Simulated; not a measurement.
All-electron atom: the curium ion Cm9+ in [Xe] 4f14 5d9 5f2 6s2 6p6 (not the ground configuration).

Method: scalar-relativistic Kohn-Sham, r2SCAN, spin-polarised, spherical densities, finite nucleus; open shells are filled with parallel spins first (spin-orbit coupling, left out, can overturn this in heavy ions); meta-GGA in the generalised Kohn-Sham scheme; Fermi nuclear charge, rms radius 5.8153 fm; computed with a radial shooting solver on a logarithmic mesh with Libxc functionals.

Energy parts (hartree):
part                       energy
total                 -31178.9061
kinetic                37319.2766
electron-nucleus      -79026.2347
Hartree                11031.8425
exchange-correlation    -503.7904

Orbitals (lengths in bohr, moments of r in powers of bohr; <r^-3> diverges for s and p1/2):
orbital,occ.,eigenvalue (hartree),<r^-3>
1s down,1,-4740.553,-
1s up,1,-4740.553,-
2s up,1,-907.3030,-
2s down,1,-907.2892,-
2p up,3,-743.3831,57070
2p down,3,-743.3712,57070
3s up,1,-237.2133,-
3s down,1,-237.1916,-
3p up,3,-192.0207,14110
3p down,3,-191.9971,14110
3d up,5,-155.1843,1501
3d down,5,-155.1601,1501
4s up,1,-66.56692,-
4s down,1,-66.54870,-
4p up,3,-51.76879,3803
4p down,3,-51.75620,3799
4d up,5,-37.67636,372.7
4d down,5,-37.65981,372.4
4f up,7,-23.10767,84.76
4f down,7,-23.08079,84.76
5s up,1,-19.47523,-
5s down,1,-19.36745,-
5p up,3,-14.75144,961.5
5p down,3,-14.61606,970.3
5d up,5,-9.89968,82.23
5d down,4,-9.75370,82.65
6s up,1,-6.77042,-
6s down,1,-6.69663,-
6p up,3,-5.31344,240.1
6p down,3,-5.26796,233.9
5f up,2,-5.23949,12.88
5f down,0,-5.11165,12.70

The highest occupied level is 5f up at -142.57 eV. The electron density at the nucleus is 9.648e+06 e/bohr^3 (large components only). The density falls to 0.001 e/bohr^3 at r = 2.80 bohr.

Cost: the calculation behind this took 0.21 s of wall time on one thread (processor not recorded).
